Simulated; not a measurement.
All-electron atom: neutral flerovium in [Rn] 5f14 6d10 7s2 7p2 (a chosen configuration; the ground configuration is not known).

Calculated with a radial shooting solver on a logarithmic mesh with Libxc functionals: scalar-relativistic Kohn-Sham, BLYP, spin-polarised, spherical densities, finite nucleus; open shells are filled with parallel spins first (spin-orbit coupling, left out, can overturn this in heavy ions); Fermi nuclear charge, rms radius 6.1 fm (estimated from 0.836 A^(1/3) + 0.57 fm).

Energy parts (eV):
total: -1339685.68
kinetic: 1802248.91
electron-nucleus: -3596249.87
Hartree: 473583.50
exchange-correlation: -19268.21

Orbitals (lengths in bohr, moments of r in powers of bohr; <r^-3> diverges for s and p1/2; r(max) is where P^2 peaks):
| orbital | occ. | eigenvalue (eV) | r(max) | <r^-3> | <r^4> |
|---|---|---|---|---|---|
| 1s up | 1 | -201841.3 | 0.005008 | - | 5.535e-08 |
| 1s down | 1 | -201841.3 | 0.005008 | - | 5.535e-08 |
| 2s up | 1 | -41465.16 | 0.03307 | - | 6.644e-06 |
| 2s down | 1 | -41465.16 | 0.03307 | - | 6.644e-06 |
| 2p up | 3 | -30735.31 | 0.03107 | 126800 | 8.416e-06 |
| 2p down | 3 | -30735.30 | 0.03107 | 126800 | 8.416e-06 |
| 3s up | 1 | -11163.59 | 0.09615 | - | 0.0002379 |
| 3s down | 1 | -11163.58 | 0.09615 | - | 0.0002379 |
| 3p up | 3 | -8309.005 | 0.1054 | 33630 | 0.0003651 |
| 3p down | 3 | -8308.998 | 0.1054 | 33630 | 0.0003651 |
| 3d up | 5 | -6640.582 | 0.08757 | 2867 | 0.0002971 |
| 3d down | 5 | -6640.577 | 0.08757 | 2867 | 0.0002971 |
| 4s up | 1 | -3218.448 | 0.2134 | - | 0.004427 |
| 4s down | 1 | -3218.440 | 0.2134 | - | 0.004427 |
| 4p up | 3 | -2295.748 | 0.2406 | 9841 | 0.007390 |
| 4p down | 3 | -2295.739 | 0.2406 | 9841 | 0.007390 |
| 4d up | 5 | -1661.643 | 0.2436 | 793.2 | 0.009013 |
| 4d down | 5 | -1661.634 | 0.2436 | 793.2 | 0.009013 |
| 4f up | 7 | -1081.920 | 0.2049 | 186.2 | 0.008093 |
| 4f down | 7 | -1081.911 | 0.2049 | 186.2 | 0.008093 |
| 5s up | 1 | -850.7408 | 0.4242 | - | 0.06306 |
| 5s down | 1 | -850.7248 | 0.4242 | - | 0.06306 |
| 5p up | 3 | -542.1486 | 0.4888 | 2852 | 0.1177 |
| 5p down | 3 | -542.1340 | 0.4888 | 2852 | 0.1177 |
| 5d up | 5 | -309.6210 | 0.5369 | 204.3 | 0.1994 |
| 5d down | 5 | -309.6023 | 0.5369 | 204.3 | 0.1994 |
| 5f up | 7 | -98.0601 | 0.5882 | 35.84 | 0.4501 |
| 5f down | 7 | -98.0339 | 0.5882 | 35.85 | 0.4499 |
| 6s up | 1 | -162.1600 | 0.8344 | - | 1.047 |
| 6s down | 1 | -162.1175 | 0.8344 | - | 1.047 |
| 6p up | 3 | -77.2377 | 1.015 | 597.2 | 2.691 |
| 6p down | 3 | -77.2024 | 1.015 | 597.2 | 2.682 |
| 6d up | 5 | -16.9252 | 1.295 | 26.00 | 12.97 |
| 6d down | 5 | -16.7442 | 1.294 | 26.33 | 12.45 |
| 7s up | 1 | -15.4809 | 1.891 | - | 44.04 |
| 7s down | 1 | -14.9427 | 1.879 | - | 42.60 |
| 7p up | 2 | -3.4466 | 2.859 | 39.81 | 380.8 |

The highest occupied level is 7p up at -3.447 eV. The density falls to 0.001 e/bohr^3 at r = 4.85 bohr. Spin moment in Bohr magnetons: 2.

Timing: the run behind this needed 0.58 s (wall time) on one thread of Intel Xeon Platinum 8259CL. The host was shared, so the time is rough.
